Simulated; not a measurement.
Reactions of C2H4OSi, SMILES `OC#C[SiH3]`.

Gas-phase electronic energies from the program, PBE0-D4/def2-TZVP geometries. CCSD(T)/CBS is the MP2 limit (def2-TZVPP, def2-QZVPP) plus CCSD(T) − MP2 in def2-TZVPP, frozen cores. This one scheme is used for every species. def2 core potentials past Kr. For Br, Ge, Sn outer-core shells are correlated without core-valence functions, which leaves a few kJ/mol of doubt a bond. Scalar relativity is left out up to krypton. Each species was taken in one conformer, which may not be the lowest.

Task: Order these by ΔE at CCSD(T)/CBS, lowest first. (Estimate.)
A. `OC#C[SiH3]` + `OCOB[SiH3]` → `[SiH3]BOC[SiH3]` + `OC#CO`
B. `OC#C[SiH3]` + `O[SiH2]N[SiH3]` → `[SiH3]N[SiH2]O[SiH3]` + `C#CO`
C. `OC#C[SiH3]` + `C[O][Al]([CH3])[OH]` → `C[O][Al]([OH])[SiH3]` + `CC#CO`
D. `OC#C[SiH3]` + `[OH][GeH3]` → `[SiH3]C#C[O][GeH3]` + H₂O
E. `OC#C[SiH3]` + `[SiH3]Br` → `[SiH3][SiH2]Br` + `C#CO`
F. `OC#C[SiH3]` + `C=CS` → `C=CSC#CO` + SiH₄
G. `OC#C[SiH3]` + `B[CH2][SnH3]` → `[SiH3]B[CH2][SnH3]` + `C#CO`
H. `OC#C[SiH3]` + `CS[SiH2]BO` → `CS[SiH2][SiH3]` + `OBC#CO`

Result: B (-14.6 kcal/mol), H (-10.9 kcal/mol), D (-6.4 kcal/mol), E (+10.0 kcal/mol), G (+12.8 kcal/mol), C (+15.8 kcal/mol), F (+18.3 kcal/mol), A (+31.2 kcal/mol).

Largest T1 diagnostic: 0.015, for `OBC#CO`.

Wall times of runs on species here: CCSD(T)/def2-TZVPP single point (23 runs), 0.3 s to 18 min each. They ran on 2 to 4 threads of various AMD EPYC, Arm Neoverse and Intel Xeon processors (where recorded), plus one NVIDIA H100 GPU for one of the runs. Some shared hosts and GPUs; development build.
